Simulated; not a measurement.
Reactions of C5H11Cl2In, SMILES `CC(C)(C)[CH2][In]([Cl])[Cl]`.

Program: an electronic-structure code. Geometries: PBE0-D4/def2-TZVP. ΔE: electronic, gas phase. CCSD(T)/CBS adds triple-zeta CCSD(T) − MP2 to the extrapolated MP2 energy (def2 sets, frozen cores). This one scheme is used for every species, atoms too. For atomizations the MP2-based limit and the directly extrapolated one differ by several kJ/mol either way, and by 10 to 25 for some Ge, Se and Sn compounds, so smaller differences from it don't rank the levels. No spin–orbit coupling; open shells (•) take unrestricted orbitals. Spin–orbit coupling would lower the free atoms: a little for C, Cl; strongly for In. def2 core potentials past Kr. For Br, Ge, In, Nb outer-core shells are correlated without core-valence functions, so the limit isn't a true one: a few kJ/mol of doubt a bond, and 10 to 20 or more in all where bonds break to atoms. Scalar relativity is left out up to krypton. Each species was taken in one conformer, which may not be the lowest.

**Question.** Order these by ΔE at CCSD(T)/CBS, lowest first. (Best estimate.)
A. `CC(C)(C)[CH2][In]([Cl])[Cl]` + HBr → `[Cl][In]([Cl])[Br]` + `CC(C)(C)C`
B. `CC(C)(C)[CH2][In]([Cl])[Cl]` + `CSS` → `C[S][In]([Cl])[Cl]` + `CC(C)(C)CS`
C. `CC(C)(C)[CH2][In]([Cl])[Cl]` + `[SiH3]N[SiH3]` → `[SiH3][N]([SiH3])[In]([Cl])[Cl]` + `CC(C)(C)C`
D. `CC(C)(C)[CH2][In]([Cl])[Cl]` + `N=C=O` → `O=C=[N][In]([Cl])[Cl]` + `CC(C)(C)C`
E. `CC(C)(C)[CH2][In]([Cl])[Cl]` + `[NH]=[Nb]([F])([F])[F]` → `CC(C)(C)[N]=[Nb]([F])([F])[F]` + `[CH3][In]([Cl])[Cl]`
F. `CC(C)(C)[CH2][In]([Cl])[Cl]` + `[CH3][GeH]([NH2])[F]` → `[CH3][GeH]([F])[NH]C(C)(C)C` + `[CH3][In]([Cl])[Cl]`
G. `CC(C)(C)[CH2][In]([Cl])[Cl]` → 5 C• + 2 Cl• + 11 H• + In•
H. `CC(C)(C)[CH2][In]([Cl])[Cl]` + H₂S → `CC(C)(C)CS` + `[Cl][InH][Cl]`

**Answer.** A (-120.5 kJ/mol), B (-61.7 kJ/mol), D (-49.0 kJ/mol), C (-28.1 kJ/mol), E (-13.2 kJ/mol), F (+25.4 kJ/mol), H (+50.3 kJ/mol), G (+7148.3 kJ/mol).

Largest T1 diagnostic: 0.021, for `[NH]=[Nb]([F])([F])[F]`.

Wall times of runs on species here (2 to 22 atoms): PBE0-D4/def2-TZVP relaxation (18 runs), 0.6 to 99 s each on 2 to 6 threads, plus one NVIDIA H100 GPU for 6 of the runs; PBE0-D4/def2-TZVP vibrational analysis (12 runs), 2.9 s to 2.8 min each on 2 to 4 threads, plus one NVIDIA H100 GPU for one of the runs. They ran on various AMD EPYC and Arm Neoverse processors (where recorded). Some hosts and some GPUs were shared, and the program was a development build.
